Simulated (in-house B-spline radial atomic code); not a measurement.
The outermost shell (largest non-relativistic mean radius) with and without relativity; Dirac values are averaged over j. Computed with an all-electron radial atomic-structure program (B-spline basis): non-relativistic Hartree-Fock and Dirac-Hartree-Fock, averages of the configuration (point nuclei without relativity, finite nuclei with it).

| ion | configuration | outermost shell | radius non-relativistic (bohr) | radius Dirac (bohr) | radius change (%) | level non-relativistic (eV) | level Dirac (eV) | spin-orbit splitting (eV) |
| --- | --- | --- | --- | --- | --- | --- | --- | --- |
| F | [He] 2s2 2p5 | 2p | 1.0848 | 1.0847 | -0.0066891 | -19.865 | -19.852 | 0.072615 |
| V | [Ar] 3d3 4s2 | 4s | 3.6068 | 3.5785 | -0.78238 | -6.325 | -6.3832 | - |
| Fe | [Ar] 3d6 4s2 | 4s | 3.2416 | 3.2046 | -1.1414 | -7.078 | -7.1761 | - |
| Se | [Ar] 3d10 4s2 4p4 | 4p | 2.3089 | 2.3017 | -0.30853 | -10.681 | -10.653 | 0.41046 |
| Rb | [Kr] 5s1 | 5s | 5.6319 | 5.545 | -1.5427 | -3.752 | -3.8108 | - |
| Tc | [Kr] 4d5 5s2 | 5s | 3.6498 | 3.5308 | -3.2606 | -6.394 | -6.6786 | - |
| Cs | [Xe] 6s1 | 6s | 6.3059 | 6.0845 | -3.5104 | -3.365 | -3.4896 | - |
| Ce | [Xe] 4f1 5d1 6s2 | ? | ? | ? | ? | ? | ? | ? |
| Yb | [Xe] 4f14 6s2 | ? | ? | ? | ? | ? | ? | ? |
| Lu | [Xe] 4f14 5d1 6s2 | 6s | 4.2588 | 3.9025 | -8.3656 | -5.411 | -6.0544 | - |
| Pb | [Xe] 4f14 5d10 6s2 6p2 | 6p | 3.4569 | 3.3688 | -2.5496 | -6.527 | -6.4848 | 1.502 |
| Cm | [Rn] 5f7 6d1 7s2 | ? | ? | ? | ? | ? | ? | ? |
| Cf | [Rn] 5f10 7s2 | 7s | 5.0067 | 4.2373 | -15.367 | -4.508 | -5.4089 | - |
| Lv | [Rn] 5f14 6d10 7s2 7p4 | 7p | 3.1789 | 3.008 | -5.3738 | -8.434 | -9.352 | 7.9807 |

Question: Fill in the row of Ce.

Answer: outermost shell: 6s; radius non-relativistic (bohr): 4.8685; radius Dirac (bohr): 4.6487; radius change (%): -4.5162; level non-relativistic (eV): -4.697; level Dirac (eV): -4.9678.

Question: Fill in the row of Yb.

Answer: outermost shell: 6s; radius non-relativistic (bohr): 4.5396; radius Dirac (bohr): 4.2311; radius change (%): -6.7947; level non-relativistic (eV): -4.965; level Dirac (eV): -5.3474.

Question: Fill in the row of Cm.

Answer: outermost shell: 7s; radius non-relativistic (bohr): 4.8621; radius Dirac (bohr): 4.0816; radius change (%): -16.053; level non-relativistic (eV): -4.712; level Dirac (eV): -5.8968.

Cost: 28 timed runs behind this needed 0.03 to 3.4 s of wall time each (median 0.62 s), on one thread (processor not recorded).
